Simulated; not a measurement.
Species: Pu IV. Configuration: [Rn] 5f5 (the NIST ground configuration).

Calculated with a radial shooting solver on a logarithmic mesh with Libxc functionals: scalar-relativistic Kohn-Sham, PBE, spin-polarised, spherical densities, point nucleus; open shells are filled with parallel spins first (spin-orbit coupling, left out, can overturn this in heavy ions).

Energy parts (eV):
total: -804633.20
kinetic: 956834.77
electron-nucleus: -2044239.76
Hartree: 296110.16
exchange-correlation: -13338.37

Orbitals (lengths in bohr, moments of r in powers of bohr; r(max) is where P^2 peaks):
orbital,occ.,eigenvalue (eV),r(max),<r^4>
1s up,1,-122437.7,0.007795,1.737e-07
1s down,1,-122437.7,0.007795,1.737e-07
2s up,1,-23102.64,0.04666,0.00002355
2s down,1,-23102.63,0.04666,0.00002355
2p up,3,-19031.56,0.04016,0.00002199
2p down,3,-19031.55,0.04016,0.00002199
3s up,1,-5893.075,0.1323,0.0008300
3s down,1,-5892.552,0.1323,0.0008299
3p up,3,-4769.774,0.1357,0.001009
3p down,3,-4769.226,0.1357,0.001009
3d up,5,-3832.126,0.1110,0.0007814
3d down,5,-3831.700,0.1110,0.0007813
4s up,1,-1539.929,0.2942,0.01659
4s down,1,-1539.590,0.2942,0.01659
4p up,3,-1173.567,0.3157,0.02334
4p down,3,-1173.289,0.3157,0.02333
4d up,5,-817.5262,0.3185,0.02915
4d down,5,-817.2200,0.3186,0.02912
4f up,7,-444.2874,0.2755,0.03244
4f down,7,-443.7894,0.2756,0.03234
5s up,1,-365.6830,0.6084,0.2920
5s down,1,-363.9831,0.6076,0.2894
5p up,3,-251.5263,0.6776,0.4857
5p down,3,-249.2579,0.6763,0.4805
5d up,5,-134.5963,0.7632,0.9784
5d down,5,-131.7718,0.7608,0.9703
5f up,5,-29.4926,0.9808,7.749
5f down,0,-26.5885,0.9788,9.083
6s up,1,-76.5204,1.285,6.681
6s down,1,-73.6524,1.289,6.934
6p up,3,-48.5936,1.533,15.35
6p down,3,-46.4088,1.546,16.39

The highest occupied level is 5f up at -29.493 eV. The density falls to 0.001 e/bohr^3 at r = 3.51 bohr. For comparison, the ionisation energy in NIST's Atomic Spectra Database is 35.0 eV (semi-empirical). In exact Kohn-Sham theory the highest level is minus the ionisation energy, but local and semilocal functionals leave it too shallow, through self-interaction and a potential that decays too fast; potentials with the right tail come closer. Summed over all electrons, <r^2> = 51.15 bohr^2, which gives a Langevin (diamagnetic) susceptibility term of -40.5 x 10^-6 cm^3/mol. Spin moment in Bohr magnetons: 5.

Run time: the run behind this needed 0.48 s of wall time on one thread of Arm Neoverse N1. The host was shared with other jobs.
